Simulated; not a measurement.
Results of a calculation; reference values are marked as such.
The protactinium ion Pa10+, configuration [Hg] 6p1 (the NIST ground configuration). Code: a radial shooting solver on a logarithmic mesh with Libxc functionals. Model: scalar-relativistic Kohn-Sham, PBEsol, spin-polarised, spherical densities, finite nucleus; open shells are filled with parallel spins first (spin-orbit coupling, left out, can overturn this in heavy ions); Fermi nuclear charge, rms radius 5.6995 fm.

Unscreened Slater integrals over Kohn-Sham orbitals (eV). They are taken over the spin-up orbitals.

integral,value
"F0(6p,6p)",15.696
"F2(6p,6p)",8.6742
"F0(6p,6s)",16.615
"G1(6p,6s)",10.726
"F0(6p,5d)",18.642
"F2(6p,5d)",6.9997
"G1(6p,5d)",2.1647
"G3(6p,5d)",2.1290
"F0(6p,5p)",19.125
"F2(6p,5p)",6.2205
"G0(6p,5p)",1.1554
"G2(6p,5p)",1.6143
"F0(6s,6s)",17.834
"F0(6s,5d)",20.628
"G2(6s,5d)",3.7644
"F0(6s,5p)",21.251
"G1(6s,5p)",2.0654
"F0(5d,5d)",27.655
"F2(5d,5d)",14.737
"F4(5d,5d)",10.068
"F0(5d,5p)",29.562
"F2(5d,5p)",15.523
"G1(5d,5p)",19.365
"G3(5d,5p)",12.239
"F0(5p,5p)",32.063
"F2(5p,5p)",17.332

Derived for the open shells (J is the average intra-shell exchange parameter used in DFT+U). 6p: J = F2/5 = 1.735 eV.

Time and hardware: the calculation behind this needed 0.27 s of wall time on one thread (processor not recorded).
